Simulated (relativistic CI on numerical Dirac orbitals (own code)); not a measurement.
# One change at a time: At LXXIV

Base calculation: Dirac-Coulomb-Breit CI, KLI orbitals optimised for each configuration, QED by a radiative potential, unscaled Slater integrals.

CI space (outside the closed core [Ne]): 3s2, 3s 3p, 3p2, 3s 3d, 3d2, 3p 3d, 3p 4s, 3d 4s, 3s 4s, 3s 4p, 3s 4d, 3s 4f, 3s 5s, 3s 5p, 3s 5d, 4s2, 3s 5f, 3s 5g, 3s 6s, 3s 6p, 3s 6d. Levels of other configurations are missing.

Variants: (1) one mean potential for all configurations; (2) non-relativistic limit. Shifts of the energy above 3s2 1S_0, in eV, for the lowest level and the first level of each name with at least 55 % of one term (blank where a level changes its place among those of its configuration and J or its character, or is not in the variant):

```
      Level     Base   Δ(1)      Δ(2)
   3s2 1S_0     0.00   0.00      0.00
3s 3p 3P°_0   175.86  +0.23    -41.89
3s 3p 3P°_1   195.52  +0.23    -61.55
   3p2 3P_0   418.36  +0.51   -110.39
3s 3p 3P°_2   895.80  +0.23   -761.83
3s 3p 1P°_1   940.62  +0.23   -751.60
   3p2 3P_1  1120.67  +0.47   -812.70
 3s 3d 3D_1  1150.58   0.00   -778.54
 3s 3d 3D_2  1170.43  +0.10   -798.39
 3s 3d 3D_3  1308.21   0.00   -936.17
 3s 3d 1D_2  1328.61   0.00   -917.92
3p 3d 3F°_2  1339.21  +0.32   -823.57
   3p2 3P_2  1848.57  +0.44  -1540.60
   3p2 1S_0  1872.19  +0.45  -1516.97
3p 3d 3P°_0  2088.19  +0.28  -1547.98
3p 3d 3P°_1  2088.61  +0.27  -1548.40
3p 3d 3F°_4  2219.74  +0.24  -1704.10
3p 3d 3D°_3  2255.19  +0.22          
3p 3d 1P°_1  2270.91  +0.23  -1687.20
   3d2 3F_2  2318.11  +0.19  -1567.13
   3d2 3P_0  2350.98  +0.23  -1580.45
   3d2 3F_3  2470.53  +0.12  -1719.55
```

At this charge energies of transitions that change n are usually good to better than 1 %, and those within a shell (Δn = 0) to a few per cent.

Ionisation energy from the two ground configurations alone: base 9833.34 eV. The NIST ASD value (theoretical) is 9830 eV.

LS names give the leading component of a level, which can be under half, so a name can repeat, a term be missing and a line seem to break the LS rules.

Time and hardware: 3 timed runs behind this took 0.4 to 1.2 s of wall time each, on one thread (processor not recorded).
